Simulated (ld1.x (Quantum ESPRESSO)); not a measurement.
## Debugging a pseudopotential input (At, ld1.x (Quantum ESPRESSO) 7.5)

Command:

```bash
ld1.x < At.in > At.out
```

Input:

```
&input
   title='At', zed=85., rel=0, dft='PBE', iswitch=3,
   config='[Xe] 4f14 5d10 6s2 6p5 6d-2',
   nld=3, rlderiv=2.60, eminld=-3.0, emaxld=5.0, deld=0.02
 /
 &inputp
   pseudotype=2, tm=.true., lloc=0,
   nlcc=.true., new_core_ps=.true., rcore=1.45,
   file_pseudopw='At.UPF', file_wfcaegen='ae.wfc', file_wfcncgen='nc.wfc', file_beta='beta', file_chi='chi'
 /
3
6P  2  1   5.00   0.00  2.25  2.25  0.0
6D  3  2  -2.00   0.05  2.40  2.40  0.0
6S  1  0   2.00   0.00  1.50  1.50  0.0
 &test
   configts(1)='6p5'
 /
```

This is an input that runs to its end, with one change: 6s left out of the test configuration.

How does the run end?

The program runs through. The occupied levels of the test differ from the all-electron ones by at most 0.00000 Ry (unchanged input: 0.00000 Ry). The valence charge becomes 5 in place of 7, so this is not the intended potential.

```
      Core charge pseudized with two Bessel functions
      Integrated core pseudo-charge :  24.50

      Wfc   6P  rcut= 2.242  Using Troullier-Martins method

      Wfc   6D  rcut= 2.417  Using Troullier-Martins method

     ------------------- End of pseudopotential generation -------------------

     Computing logarithmic derivative in   2.58860
     Computing logarithmic derivative in   2.58860
     Computing the partial wave expansion
       no projector for channel:   0
     R is outside the sphere for l=    1 j= 0.00
     R is outside the sphere for l=    2 j= 0.00

     ---------------------- Testing the pseudopotential ----------------------

     At

     atomic number is 85.00   valence charge is  5.00
     dft =PBE   lsd =0 sic =0 latt =0  beta=0.20 tr2=1.0E-14
     mesh =1285 r(mesh) = 100.21809 xmin = -7.00 dx = 0.01250

     n l     nl             e AE (Ry)        e PS (Ry)    De AE-PS (Ry)
     2 1     6P   1( 5.00)       -0.49974       -0.49974        0.00000

     eps = 1.7E-16  iter =  4

     Etot =  -42541.326767 Ry,  -21270.663383 Ha, -578804.237035 eV
     Etotps =   -63.402134 Ry,     -31.701067 Ha,    -862.629979 eV

     Ekin =       4.061528 Ry,       2.030764 Ha,      55.259900 eV
     Encl =     -19.623962 Ry,      -9.811981 Ha,    -266.997600 eV
     Ehrt =       8.377959 Ry,       4.188979 Ha,     113.987936 eV
     Ecxc =     -56.284901 Ry,     -28.142450 Ha,    -765.795090 eV
     (Ecc =     -53.068413 Ry,     -26.534206 Ha,    -722.032540 eV)
     Epseu=       0.067242 Ry,       0.033621 Ha,       0.914875 eV

     ---------------------- End of pseudopotential test ----------------------
```

Timing: of two timed runs behind this, the shorter needed 0.3 s of wall time and the longer 1.9 s, on one thread (processor not recorded).
